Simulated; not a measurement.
Reactions of `C[CH2][GeH2][Cl]`.

Program: an electronic-structure code. Geometries: PBE0-D4/def2-TZVP. ΔE: electronic, gas phase. CCSD(T)/CBS is the MP2 limit (def2-TZVPP, def2-QZVPP) plus CCSD(T) − MP2 in def2-TZVPP, frozen cores. This one scheme is used for every species. Functionals use def2-TZVPP. Triplets are unrestricted, without spin–orbit coupling. def2 core potentials past Kr. For Ge, I outer-core shells are correlated without core-valence functions, which leaves a few kJ/mol of doubt a bond. Scalar relativity is left out up to krypton. Each species was taken in one conformer, which may not be the lowest.

| reaction | PBE0-D4 (kJ/mol) | HF/CBS(def2) (kJ/mol) | ωB97M-V (kJ/mol) | CCSD(T)/CBS(def2) (kJ/mol) |
| --- | --- | --- | --- | --- |
| `C[CH2][GeH2][Cl]` → `[CH3][GeH2][Cl]` + `[CH2]` (triplet) | 425 | 278 | 430 | 429 |
| `C[CH2][GeH2][Cl]` + H₂ → `[CH3][GeH2][Cl]` + CH₄ | -77 | -97 | -77 | -74 |
| `C[CH2][GeH2][Cl]` + SiH₄ → `C[CH2][GeH2][SiH3]` + HCl | 60 | 94 | 71 | 64 |
| `C[CH2][GeH2][Cl]` → `CC` + `[Cl][GeH]` | 108 | 79 | 96 | 107 |
| `C[CH2][GeH2][Cl]` + HI → `[Cl][GeH2][I]` + `CC` | -94 | -105 | -89 | -88 |
| `C[CH2][GeH2][Cl]` + H₂ → `C[CH2][GeH3]` + HCl | 62 | 56 | 64 | 62 |
| `C[CH2][GeH2][Cl]` + `[NH2][Al]([Cl])[Cl]` → `C[NH][Al]([Cl])[Cl]` + `[CH3][GeH2][Cl]` | 33 | 29 | 34 | 37 |
| `C[CH2][GeH2][Cl]` + `CB(O)F` → `CCOB(C)F` + `[Cl][GeH3]` | 72 | 55 | 70 | 76 |
| `C[CH2][GeH2][Cl]` + `N[Si](F)(F)Cl` → `F[Si](F)(Cl)[NH][GeH2][Cl]` + `CC` | -29 | -39 | -31 | -30 |
| `C[CH2][GeH2][Cl]` + CH₄ → `C[CH2][GeH2][CH3]` + HCl | 103 | 118 | 103 | 99 |

Largest T1 diagnostic: 0.013, for `[Cl][GeH]`.

Wall times of runs on species here (2 to 14 atoms): PBE0-D4/def2-TZVPP single point (21 runs), 0.05 to 8.5 s each on 2 to 4 threads, plus one NVIDIA H100 GPU for 3 of the runs; PBE0-D4/def2-TZVP vibrational analysis (17 runs), 0.15 s to 2.5 min each on 2 to 4 threads. They ran on AMD EPYC 7R13 or Arm Neoverse V2 (where recorded). Some hosts and some GPUs were shared with other jobs. The program was a development build.
